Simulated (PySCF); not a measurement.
**Magnetisability: (Me)2Ti(OSiH2)2O**

Geometry:
| atom | x (Å) | y (Å) | z (Å) |
| --- | --- | --- | --- |
| Ti1 | -0.221 | 0.554 | -0.033 |
| C2 | -0.625 | 1.621 | -1.754 |
| C3 | -0.718 | 1.764 | 1.565 |
| O4 | 1.525 | 0.275 | 0.025 |
| Si5 | 2.118 | -1.215 | 0.131 |
| O6 | 0.906 | -2.294 | 0.321 |
| Si7 | -0.709 | -2.340 | 0.082 |
| O8 | -1.299 | -0.846 | -0.012 |
| H9 | -1.708 | 1.699 | -1.936 |
| H10 | -0.220 | 2.643 | -1.716 |
| H11 | -0.175 | 1.115 | -2.624 |
| H12 | 0.087 | 2.482 | 1.788 |
| H13 | -0.874 | 1.145 | 2.465 |
| H14 | -1.639 | 2.340 | 1.393 |
| H15 | 2.790 | -1.558 | -1.130 |
| H16 | 2.910 | -1.355 | 1.357 |
| H17 | -1.224 | -3.008 | 1.280 |
| H18 | -0.925 | -3.024 | -1.201 |

Computed with GIAO KT3/def2-SVP (def2-TZVP on Ti) magnetisability, rotational g tensor and spin-rotation constants, non-relativistic, gas phase in PySCF 2.14.0. Geometry: GFN2-xTB.

(1) How diamagnetic is it, and how anisotropic?

(2) Split it along the inertial axes a, b, c into diamagnetic and paramagnetic parts about the centre of mass, with the quadrupole moment.

(3) And the rotational g tensor?

Results:

(1) Isotropic -624 × 10⁻³⁰ J/T², or -37.6 × 10⁻⁶ cm³/mol; principal values -866, -712, -295 × 10⁻³⁰ J/T², anisotropy 512 × 10⁻³⁰ J/T² (root of half the summed squared differences of the principal values). The susceptibility is in cgs units.

(2) 
```csv
axis,χ (10⁻⁶ cm³/mol),diamagnetic (10⁻⁶ cm³/mol),paramagnetic (10⁻⁶ cm³/mol),summed x² of all electrons (Å²),quadrupole Θ (D Å)
a,-42.9,-925.4,882.6,250.0,-0.13
b,-17.8,-1399.4,1381.7,138.3,+0.20
c,-52.1,-1647.4,1595.3,79.8,-0.07
```
Anisotropies 2χaa − χbb − χcc = -15.8 and 2χbb − χaa − χcc = +59.5 × 10⁻⁶ cm³/mol. Θ is traceless in Buckingham's convention.

(3) 
| axis | rotational constant (GHz) | g | nuclear part | electronic part |
| --- | --- | --- | --- | --- |
| a | 1.5666 | -0.0651 | 0.5845 | -0.6496 |
| b | 0.9780 | -0.0522 | 0.5826 | -0.6348 |
| c | 0.7854 | -0.0292 | 0.5594 | -0.5886 |

Asymmetric top; isotopes 12C, 1H, 16O, 28Si, 48Ti; no vibrational averaging.

Time and hardware: the PySCF run behind this (18 atoms in its input) took 1.7 min of wall time on one thread of Arm Neoverse N1, with a peak memory of 1.2 GiB. The host was shared with other jobs.
